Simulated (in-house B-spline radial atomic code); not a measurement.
# Ionising Lv with different functionals

Computed with a B-spline radial code for spherical atoms: four-component Dirac-Coulomb Hamiltonian, Fermi nucleus of rms radius 6.12259 fm, spin-restricted, spherical fractional occupations for the functionals, and exact exchange of hybrids averaged over the configuration. The ionisation energy is the difference of two self-consistent energies, [Rn] 5f14 6d10 7s2 7p4 → [Rn] 5f14 6d10 7s2 7p3, without Breit or QED terms; ε is the level of the shell that loses the electron (mean over j). The electron is taken from both j subshells in proportion to 2j + 1, so the result is a j average, not the step between ground levels.

```tsv
method	rung	ΔSCF (eV)	-ε(7p) (eV)
B3LYP	global hybrid	?	?
BHandHLYP	global hybrid	9.47	8.05
HSE06	range-separated hybrid	?	?
LC-wPBE	range-separated hybrid	9.50	9.50
```

Question: What does HSE06 give?

Answer: ΔSCF 9.57 eV, and -ε(7p) = 6.80 eV.

Question: What does B3LYP give?

Answer: ΔSCF 9.61 eV, and -ε(7p) = 7.02 eV.

Question: Among the functionals, which spreads more, the ΔSCF values or the orbital energies?

Answer: The orbital energies: ΔSCF values span about 0.13 eV and the orbital energies 2.71 eV; here energy differences depend much less on the functional than eigenvalues do.

Run times: 4 timed runs behind this needed 3.2 to 16 s of wall time each, on one thread (processor not recorded).
